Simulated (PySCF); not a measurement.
Someone meant to run PySCF with HF/cc-pVDZ on Cl2Cu (SMILES [Cl][Cu][Cl]), doublet, geometry from GFN2-xTB (such geometries of metal compounds can be far from the true shape).

Input for PySCF:
```python
from pyscf import gto, scf

mol = gto.Mole()
mol.atom = '''
Cu    0.00000000    0.00000000    0.00000000
Cl   -0.00000000   -0.00000000   -2.03485924
Cl    0,00000000    0.00000000    2.03485924
'''
mol.basis = 'cc-pvdz'
mol.charge = 0
mol.spin = 1
mol.verbose = 4
mol.build()

mf = scf.UHF(mol)
mf.kernel()
```

It wrote (shortened):

```
PySCF version 2.14.0

[INPUT] verbose = 4
[INPUT] num. atoms = 3
[INPUT] num. electrons = 63
[INPUT] charge = 0
[INPUT] spin (= nelec alpha-beta = 2S) = 1
[INPUT] symmetry False subgroup None
[INPUT] Mole.unit = angstrom
[INPUT] Symbol           X                Y                Z      unit          X                Y                Z       unit  Magmom
[INPUT]  1 Cu     0.000000000000   0.000000000000   0.000000000000 AA    0.000000000000   0.000000000000   0.000000000000 Bohr   0.0
[INPUT]  2 Cl     0.000000000000   0.000000000000  -2.034859240000 AA    0.000000000000   0.000000000000  -3.845326665641 Bohr   0.0
[INPUT]  3 Cl     0.000000000000   0.000000000000   0.000000000000 AA    0.000000000000   0.000000000000   0.000000000000 Bohr   0.0

WARN: Atoms [0 2] have the same coordinates

WARN: Atoms [2 0] have the same coordinates

Traceback (most recent call last):
  File "input.py", line 13, in <module>
  File "site-packages/pyscf/gto/mole.py", line 2624, in build
  File "site-packages/pyscf/gto/mole.py", line 2854, in dump_input
  File "site-packages/pyscf/gto/mole.py", line 2440, in enuc
  File "site-packages/pyscf/gto/mole.py", line 1545, in classical_coulomb_energy
RuntimeError: Ill geometry
```

**Question.** What went wrong, and how is it mended?

**Answer.** A coordinate of atom 3 has a decimal comma. The program stops before any SCF cycle: `RuntimeError: Ill geometry`. Mend: use a decimal point.
```diff
 mol.atom = '''
-Cu    0.00000000    0.00000000    0.00000000
-Cl   -0.00000000   -0.00000000   -2.03485924
-Cl    0,00000000    0.00000000    2.03485924
+    Cu    0.000000    0.000000    0.000000
+    Cl   -0.000000   -0.000000   -2.034859
+    Cl    0.000000    0.000000    2.034859
 '''
```
The mended run converges to -2558.10127 Eh.
